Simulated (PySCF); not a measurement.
# UHF on U⁵⁹⁺ (uranium, charge +59)

Configuration: [Ar] 3d10 4s2 4p3, high-spin 4S determinant. Calculation: PySCF 2.14, in an uncontracted even-tempered set (17 s from 9.2 bohr⁻², ratio 2.5; 11 p from 12 bohr⁻², ratio 2.5; 7 d from 21 bohr⁻², ratio 2.5; 4 f from 56 bohr⁻², ratio 2.7; 4 g from 84 bohr⁻², ratio 2.7); the non-relativistic Hamiltonian (point nucleus).

```json
{"Total energy": "-22827.056869 hartree", "One-electron energy": "-26421.6561 hartree", "Hartree (Coulomb) energy": "3891.6702 hartree", "Exchange energy": "-297.0710 hartree", "Kinetic energy": "22816.30041 hartree", "⟨S²⟩": "3.7500", "⟨L²⟩": "0.000", "Sum of ⟨r⟩": "4.799 bohr", "Sum of ⟨r²⟩": "1.088 bohr²"}
```

| shell | electrons | mean orbital energy (eV) | rms radius, mean of both spins (bohr) |
| --- | --- | --- | --- |
| 1s α | 1 | -104589.1 | 0.0190 |
| 1s β | 1 | -104580.6 | 0.0190 |
| 2s α | 1 | -21110.2 | 0.0743 |
| 2s β | 1 | -21105.3 | 0.0743 |
| 2p α | 3 | -20527.1 | 0.0637 |
| 2p β | 3 | -20518.7 | 0.0637 |
| 3s α | 1 | -7737.2 | 0.178 |
| 3s β | 1 | -7729.1 | 0.178 |
| 3p α | 3 | -7463.2 | 0.170 |
| 3p β | 3 | -7451.1 | 0.170 |
| 3d α | 5 | -6965.7 | 0.148 |
| 3d β | 5 | -6959.8 | 0.148 |
| 4s α | 1 | -3883.5 | 0.352 |
| 4s β | 1 | -3834.0 | 0.352 |
| 4p α | 3 | -3754.9 | 0.341 |

A non-relativistic calculation at this Z misses sizeable relativistic shifts. Spin-orbit coupling, which splits the p, d and f shells strongly at this Z, is absent. Spin-orbit coupling is strong in this species (close to jj coupling), so the high-spin LS determinant is a model state, not a physical level.

Spin-orbit constants ζ (cm⁻¹) from the X2C one-electron operator on these orbitals (non-relativistic here): bare nucleus, nucleus screened by l(l+1)(2l+1)/3 electrons, and screened by the Breit-Pauli mean field of the electrons.

```
shell      bare  screened nucleus  mean field
   2p  11570000          11310000    11180000
   3p   2626000           2569000     2535000
   3d    604600            538800      531100
   4p    876600            857600      846300
```
